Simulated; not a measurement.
Results of a calculation; reference values are marked as such.
Species: Zr34+. Configuration: 1s1 2s2 2p2 3p1 (not the ground configuration). Code: a radial shooting solver on a logarithmic mesh with Libxc functionals. Model: scalar-relativistic Kohn-Sham, r2SCAN, spin-polarised, spherical densities, finite nucleus; open shells are filled with parallel spins first (spin-orbit coupling, left out, can overturn this in heavy ions); meta-GGA in the generalised Kohn-Sham scheme; Fermi nuclear charge, rms radius 4.2694 fm.

Local quantities along the radius. ELF = 1/(1 + alpha^2) is the electron localisation function; alpha = (tau - tau_W)/tau_unif compares the Pauli kinetic energy density with that of the uniform gas (summed over spins); s = |grad rho|/(2 (3 pi^2)^(1/3) rho^(4/3)) is the reduced gradient; r v_xc is r times the local exchange-correlation potential of spin up (hartree bohr, multiplicative part alone). tau is taken from the large components.

r (bohr)    ELF    alpha       s    r v_xc
0.002403  1.000  0.01719  0.6382   -0.1353
0.002666  1.000  0.01752  0.6252   -0.1449
0.002958  1.000  0.01793  0.6142   -0.1555
0.003309  1.000  0.01849  0.6047   -0.1679
0.003672  1.000  0.01912  0.5978   -0.1806
0.004107  1.000  0.01995  0.5925   -0.1955
0.004557  1.000  0.02088  0.5894   -0.2105
0.005097  1.000  0.02210  0.5881   -0.2280
0.005656  0.999  0.02346  0.5888   -0.2455
0.006275  0.999  0.02510  0.5914   -0.2643
0.007019  0.999  0.02725  0.5964   -0.2860
0.007788  0.999  0.02969  0.6031   -0.3074
0.008711  0.999  0.03295  0.6127   -0.3318
0.009666  0.999  0.03672  0.6242   -0.3557
0.01081   0.998  0.04185  0.6394   -0.3827
0.012     0.998  0.04791  0.6566   -0.4087
0.01331   0.997  0.05570  0.6770   -0.4355
0.01489   0.996  0.06671  0.7030   -0.4652
0.01652   0.994  0.08035  0.7313   -0.4933
0.01848   0.990   0.1003  0.7667   -0.5242
0.0205    0.984   0.1260  0.8046   -0.5536
0.02293   0.974   0.1650  0.8509   -0.5863
0.02545   0.955   0.2167  0.8983   -0.6174
0.02824   0.922   0.2905  0.9485   -0.6475
0.03158   0.859   0.4059   1.001   -0.6700
0.03505   0.762   0.5592   1.041   -0.6627
0.0392    0.618   0.7866   1.059   -0.6040
0.04349   0.474    1.054   1.033   -0.5331
0.04865   0.349    1.365  0.9391   -0.5239
0.05398   0.282    1.594  0.7874   -0.5652
0.0599    0.264    1.669  0.6038   -0.6121
0.067     0.298    1.536  0.4300   -0.6908
0.07434   0.380    1.278  0.3329   -0.7294
0.08315   0.511   0.9787  0.3056   -0.8160
0.09226   0.639   0.7518  0.3359   -0.8762
0.1032    0.747   0.5826  0.4072   -0.9041
0.1145    0.808   0.4872  0.4971   -0.9325
0.1271    0.837   0.4410  0.6053   -0.9616
0.1421    0.835   0.4450  0.7423   -0.9679
0.1577    0.791   0.5136  0.8892   -0.9395
0.1764    0.668   0.7054   1.065   -0.7870
0.1957    0.466    1.071   1.226   -0.5542
0.2189    0.254    1.713   1.347   -0.6317
0.2429    0.157    2.317   1.356   -0.5996
0.2695    0.141    2.469   1.266   -0.6476
0.3015    0.189    2.075   1.179   -0.6694
0.3345    0.273    1.632   1.234   -0.7490
0.3741    0.351    1.359   1.485   -0.7618
0.4151    0.366    1.316   1.907   -0.6651
0.4643    0.312    1.485   2.615   -0.4803
0.5152    0.218    1.893   3.623   -0.3602
0.5717    0.120    2.714   5.197  -0.06456
0.6395    0.046    4.555   8.024   -0.1041
0.7096    0.014    8.351   12.63   -0.1132
0.7936    0.003    18.54   21.92  -0.08940
0.8806    0.000    45.05   39.11  -0.05686
0.985     0.000    139.5   79.17  -0.02779
1.093     0.000    476.2   166.0  -0.01166

On this mesh the ELF has minima near r = 0.060, 0.27 bohr, which separate the shells, and maxima near 0.13 (0.84), 0.42 (0.37).

Run time: the calculation behind this took 0.11 s (wall time) on one thread (processor not recorded).
